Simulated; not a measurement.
**What each rung costs, and what it gives**

Saddle point of CH5BrOSi, closed shell (CH₅BrOSi ([CH3][O][SiH2][Br]) → CH₄OSi ([CH2]1[O][SiH2]1) + HBr; bonds formed: Si1–C4, Br2–H5; bonds broken: Si1–Br2, C4–H5), PBE0-D4/def2-TZVP structure:

```xyz
9
angstrom
Si -0.1965 0.7977 0.5253
Br 0.4835 1.0044 -2.2761
O -0.3367 -0.5112 1.5236
C 0.0319 -1.0595 0.2242
H 0.2589 -0.0878 -1.0080
H -1.4771 1.4334 0.1907
H 0.9746 1.6388 0.8031
H 1.0116 -1.5356 0.2279
H -0.7504 -1.6802 -0.2107
```

Barriers are electronic and count from the start structure reached by relaxing down the imaginary mode.

Program: an electronic-structure code. Basis: as named in each row. Cores are frozen in the correlated methods. Filled d shells of the heavier atoms are correlated. The def2 sets are not built for correlating such inner shells, so the correlated values are less sure here. B3LYP uses VWN-RPA correlation. Extrapolation: Hartree–Fock as exp(−7.88 √X), correlation as X^−2.97.

Times are rough, for one single point on 4 threads of a shared host (Arm Neoverse V1).

The estimate by CCSD(T) at an estimated basis limit (MP2 extrapolated from triple and quadruple zeta, plus CCSD(T) − MP2 in triple zeta) is 3.437 eV.

```
      method       basis  time (s)  barrier (eV)  method less estimate
          HF      STO-3G   under 1         5.808                 2.371
      PBE-D4      STO-3G   under 1         3.928                 0.491
       SPW92    def2-SVP   under 1         2.981                -0.456
      PBE-D4    def2-SVP   under 1         3.088                -0.349
    B3LYP-D4       6-31G         1         3.700                 0.263
     PBE0-D4    def2-SVP         1         3.384                -0.053
       SPW92  def2-TZVPP         1         2.817                -0.621
      PBE-D4  def2-TZVPP         2         2.936                -0.502
     BLYP-D4  def2-TZVPP         2         3.135                -0.303
    B3LYP-D4  def2-TZVPP         3         3.354                -0.084
    BHLYP-D4  def2-TZVPP         3         3.687                 0.250
CAM-B3LYP-D4  def2-TZVPP         3         3.490                 0.053
     PBE0-D4  def2-TZVPP         3         3.213                -0.224
   r2SCAN-D4  def2-TZVPP         4         3.149                -0.288
  r2SCAN0-D4  def2-TZVPP         4         3.344                -0.094
  RPA on PBE  def2-TZVPP         5         3.393                -0.044
     wB97M-V    def2-SVP         5         3.575                 0.138
     CCSD(T)    def2-SVP         6         3.740                 0.303
      B2PLYP  def2-TZVPP         6         3.418                -0.019
    PBE-QIDH  def2-TZVPP         6         3.412                -0.025
     wB97X-V  def2-TZVPP         8         3.461                 0.024
     wB97M-V  def2-TZVPP         9         3.407                -0.030
      B97M-V  def2-TZVPP        11         3.327                -0.110
         MP2  def2-QZVPP        22         3.395                -0.042
     CCSD(T)  def2-TZVPP       130         3.452                 0.015
```

All methods are single points on the PBE0-D4 structures.

The T1 diagnostic stays at or below 0.012.

Labels in which every atom is bracketed show which atoms are joined, not bond orders.
